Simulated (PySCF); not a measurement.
Intended: Cl2Se, charge +1, doublet, geometry from GFN2-xTB (a state made from the parent by changing its charge; the spin is typed, not shown lowest), CAMB3LYP/6-31G, TDA run with PySCF.

PySCF was given this input:
```python
from pyscf import gto, scf, dft, tdscf

mol = gto.M(
    atom='''
Se    0.03538264   -0.02905562    0.64436848
Cl    1.02166988    1.28632359   -0.64571958
Cl   -1.09243515   -1.22821235   -0.64301737
''',
    basis='sto-3g',
    charge=1,
    spin=1,
    verbose=4,
)

mf = dft.UKS(mol)
mf.xc = 'camb3lyp'
mf.kernel()
td = mf.TDA()
td.nstates = 5
td.kernel()
td.analyze()
```

What the program printed (banner, timings and long lists left out):

```
PySCF version 2.14.0

[INPUT] verbose = 4
[INPUT] num. atoms = 3
[INPUT] num. electrons = 67
[INPUT] charge = 1
[INPUT] spin (= nelec alpha-beta = 2S) = 1
[INPUT] symmetry False subgroup None
[INPUT] Mole.unit = angstrom
[INPUT] Symbol           X                Y                Z      unit          X                Y                Z       unit  Magmom
[...]
nuclear repulsion = 339.271936998117
number of shells = 18
number of NR pGTOs = 108
number of NR cGTOs = 36
basis = sto-3g
ecp = {}

******** <class 'pyscf.dft.uks.UKS'> ********
method = UKS
initial guess = minao
damping factor = 0
level_shift factor = 0
DIIS = <class 'pyscf.scf.diis.CDIIS'>
diis_start_cycle = 1
diis_space = 8
diis_damp = 0
SCF conv_tol = 1e-09
SCF conv_tol_grad = None
SCF max_cycles = 50
direct_scf = True
direct_scf_tol = 1e-13
number electrons alpha = 34  beta = 33
XC library pyscf.dft.libxc version 7.1.2
    S. Lehtola, C. Steigemann, M. J. T. Oliveira, and M. A. L. Marques,  SoftwareX 7, 1–5 (2018)
XC functionals = camb3lyp
    T. Yanai, D. P. Tew, and N. C. Handy,  Chem. Phys. Lett. 393, 51 (2004)
radial grids:
    Treutler-Ahlrichs [JCP 102, 346 (1995); DOI:10.1063/1.469408] (M4) radial grids

becke partition: Becke, JCP 88, 2547 (1988); DOI:10.1063/1.454033
pruning grids: <function nwchem_prune>
grids dens level: 3
symmetrized grids: False
atomic radii adjust function: <function treutler_atomic_radii_adjust>
small_rho_cutoff = 0
Set gradient conv threshold to 3.16228e-05
tot grids = 58184
init E= -3281.86686440599

cycle= 1 E= -3284.95948025728  delta_E= -3.09  |g|= 0.134  |ddm|= 2.04
cycle= 2 E= -3284.97148848494  delta_E= -0.012  |g|= 0.0109  |ddm|= 0.295
cycle= 3 E= -3284.97171191008  delta_E= -0.000223  |g|= 0.0097  |ddm|= 0.0524
cycle= 4 E= -3284.97181959503  delta_E= -0.000108  |g|= 0.00276  |ddm|= 0.0205
cycle= 5 E= -3284.97186160095  delta_E= -4.2e-05  |g|= 0.000535  |ddm|= 0.0238
cycle= 6 E= -3284.97186303085  delta_E= -1.43e-06  |g|= 0.000136  |ddm|= 0.00479
cycle= 7 E= -3284.97186312179  delta_E= -9.09e-08  |g|= 3.87e-05  |ddm|= 0.00128
cycle= 8 E= -3284.97186312938  delta_E= -7.59e-09  |g|= 5.76e-06  |ddm|= 0.000406
cycle= 9 E= -3284.97186312952  delta_E= -1.39e-10  |g|= 8.13e-07  |ddm|= 5.03e-05
Extra cycle  E= -3284.97186312952  delta_E= -1.82e-12  |g|= 3.53e-07  |ddm|= 3.69e-06
converged SCF energy = -3284.97186312952  <S^2> = 0.75076974  2S+1 = 2.0007696

******** <class 'pyscf.tdscf.uks.TDA'> for <class 'pyscf.dft.uks.UKS'> ********
nstates = 5
deg_eia_thresh = 1.000e-03
wfnsym = None
conv_tol = 1e-05
eigh lindep = 1e-12
eigh level_shift = 0
eigh max_cycle = 100

Excitation energies (eV)
[2.56095632 2.81749261 3.23443665 4.0610545  4.43792707]

** Excitation energies and oscillator strengths **
Excited State   1:      2.56096 eV    484.13 nm  f=0.0026
      32b ->   34b     -0.99783
Excited State   2:      2.81749 eV    440.05 nm  f=0.0000
      31b ->   34b      0.99955
Excited State   3:      3.23444 eV    383.33 nm  f=0.0424
      32a ->   35a      0.15293
      33a ->   36a      0.15651
      31b ->   35b      0.11023
      32b ->   36b      0.12699
      33b ->   34b     -0.95239
Excited State   4:      4.06105 eV    305.30 nm  f=0.0036
      31a ->   36a     -0.17894
      34a ->   35a      0.97727
Excited State   5:      4.43793 eV    279.37 nm  f=0.0000
      31a ->   35a     -0.28197
      34a ->   36a      0.93761
      33b ->   35b     -0.18601

** Transition electric dipole moments (AU) **
state          X           Y           Z        Dip. S.      Osc.
  1         0.1544     -0.1298     -0.0143      0.0409      0.0026
  2        -0.0000     -0.0000     -0.0000      0.0000      0.0000
  3         0.4707      0.5599     -0.0006      0.5351      0.0424
  4        -0.1447      0.1216      0.0134      0.0359      0.0036
  5         0.0000      0.0000      0.0000      0.0000      0.0000

** Transition velocity dipole moments (imaginary part, AU) **
state          X           Y           Z        Dip. S.      Osc.
  1         0.0215     -0.0181     -0.0020      0.0008      0.0056
  2         0.0000      0.0000     -0.0000      0.0000      0.0000
  3        -0.0576     -0.0685      0.0001      0.0080      0.0450
  4         0.0125     -0.0105     -0.0012      0.0003      0.0012
  5         0.0000      0.0000     -0.0000      0.0000      0.0000

** Transition magnetic dipole moments (imaginary part, AU) **
state          X           Y           Z
  1        -0.5983     -0.7117      0.0008
  2        -0.0298      0.0245     -0.5429
  3        -0.1312      0.1103      0.0122
  4         0.1510      0.1796     -0.0002
  5        -0.0152      0.0125     -0.2767
```

Q: Why isn't this the intended calculation, and what should change?

A: A minimal basis was used for excited states. The run ends without an error and gives excitation energies of 2.56, 2.82, 3.23, 4.06, 4.44 eV, where the correct input gives 2.65, 2.68, 3.03, 3.33, 3.86 eV. Mend: 6-31G.
```diff
 ''',
-    basis='sto-3g',
+    basis='6-31g',
     charge=1,
```
